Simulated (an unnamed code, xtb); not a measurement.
## Relative energy of two structures of AlFH4Si2

Structure a is a singlet given by its coordinates and structure b is a singlet given by its coordinates. Both are isolated molecules in the gas phase, relaxed with BLYP-D3(BJ)/def2-SVP.

a (Å):

```
atom    x (Å)    y (Å)    z (Å)
  Al  -2.0239  -1.1043   1.7260
   F  -3.2685  -1.8480   0.8643
  Si  -1.9340   1.2917   1.5311
  Si  -2.5323   1.8141  -0.5151
   H  -1.1012  -2.0567   2.6011
   H  -0.6932   2.0339   1.9501
   H  -3.6719   1.0936  -1.1663
   H  -2.2422   3.1121  -1.2100
```

Close contacts (Å): Al1–F2 1.69, Al1–Si3 2.41, Si3–Si4 2.19, Al1–H5 1.59, Si3–H6 1.51, Si4–H7 1.50, Si4–H8 1.50.

b (Å):

```yaml
atoms:
  - { symbol: Al, position_ang: [-0.9171, 0.2781, 1.6056] }
  - { symbol: F, position_ang: [-1.2406, 0.6291, 3.2149] }
  - { symbol: Si, position_ang: [-0.9493, 0.9221, -0.7257] }
  - { symbol: Si, position_ang: [-0.0758, -1.2407, -0.0784] }
  - { symbol: H, position_ang: [1.1782, -1.8985, -0.5931] }
  - { symbol: H, position_ang: [-1.2264, -2.2124, -0.2209] }
  - { symbol: H, position_ang: [-1.8667, 1.2142, -1.8847] }
  - { symbol: H, position_ang: [0.2461, 1.8454, -0.8093] }
```

Close contacts (Å): Al1–F2 1.68, Al1–Si3 2.42, Al1–Si4 2.42, Si3–Si4 2.42, Si3–H7 1.51, Si3–H8 1.51, Si4–H5 1.51, Si4–H6 1.51.

Question: Estimate E(b) − E(a) at the level CCSD(T)/def2-SVP + ΔMP2/def2-TZVPP.

Answer: Too close to call at this level: CCSD(T)/def2-SVP + ΔMP2/def2-TZVPP gives E(b) − E(a) = −2.87 kJ/mol.

The same difference at several levels:

```csv
level,geometry,E(b) − E(a) (kJ/mol),departure from the last row (kJ/mol),"job, with rough time for the two"
BLYP-D3(BJ)/def2-SVP,BLYP-D3(BJ)/def2-SVP,+2.38,+5.26,"optimisation, 2.1 min"
HF/def2-SVP,BLYP-D3(BJ)/def2-SVP,−5.35,−2.48,part of the CCSD(T) run
MP2/def2-SVP,BLYP-D3(BJ)/def2-SVP,−3.62,−0.75,part of the CCSD(T) run
CCSD(T)/def2-SVP,BLYP-D3(BJ)/def2-SVP,+2.05,+4.92,single point
CCSD(T)/def2-SVP + ΔMP2/def2-TZVPP,BLYP-D3(BJ)/def2-SVP,−2.87,,"single point, 59 s"
```

The largest departure from CCSD(T)/def2-SVP + ΔMP2/def2-TZVPP is that of BLYP-D3(BJ)/def2-SVP, 5.26 kJ/mol. Levels run at GFN2-xTB geometries aren't shown. The last row adds to CCSD(T) the change of the MP2 difference between the two basis sets, here −4.92 kJ/mol.

With harmonic frequencies from BLYP-D3(BJ)/def2-SVP (ideal gas, rigid rotor, one conformer each, 298.15 K, 1 atm): on the last row, ΔE + ΔZPE = −1.18 kJ/mol. A mode under 50 cm⁻¹ makes harmonic enthalpies and free energies unreliable, so none is given.

The correlated steps freeze 16 core orbitals. Codes used: unnamed code; the last row on 1 thread of Intel(R) Xeon(R) Processor @ 2.50GHz (Skylake/Cascade Lake) on a shared host.
